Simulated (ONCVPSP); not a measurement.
**How hard is this lead (Pb) ONCV potential?**

ONCVPSP 4.0.1 input, shortened (lines: element, Z, core and valence counts, functional; n l f; lmax; l rc ep ncon nbas qcut; lloc lpopt rc5 dvloc0; l nproj debl; icmod fcfact rcfact), PW91, scalar-relativistic:

```
  Pb 82.00   13    2  -109134      upf
    1    0    2.00
    2    0    2.00
    2    1    6.00
    3    0    2.00
    3    1    6.00
    3    2   10.00
    4    0    2.00
    4    1    6.00
    4    2   10.00
    4    3   14.00
    5    0    2.00
    5    1    6.00
    5    2   10.00
    6    0    1.50
    6    1    2.50
    1
    0    1.70    0.00    4    9    3.30
    1    2.65    0.00    3    6    3.00
    0    5    1.70    0.00
    0    0    2.40
    1    2    1.70
    0    0.00    0.00
```

**Question.** For each optimised wave give the share of its norm inside rc, the residual kinetic energy above qcut (Ha) and the cutoffs (Ha) for errors of 10, 1, 0.1 and 0.01 mHa per electron.

**Answer.**

| wave | norm inside rc | residual KE | 10 mHa | 1 mHa | 0.1 mHa | 0.01 mHa |
| --- | --- | --- | --- | --- | --- | --- |
| 6s | 0.221 | 3.0e-03 | 4.4 | 11.2 | 74.0 | 90.5 |
| 6p | 0.354 | 3.9e-04 | 1.1 | 3.6 | 12.4 | 22.0 |
| p projector 2 | 0.146 | 9.9e-03 | 4.5 | 9.1 | 19.1 | 23.7 |

The occupied waves need 11 Ha and 74 Ha for 1 and 0.1 mHa.

Run time: the ONCVPSP run behind this took 2.5 s of wall time on one thread (processor not recorded).
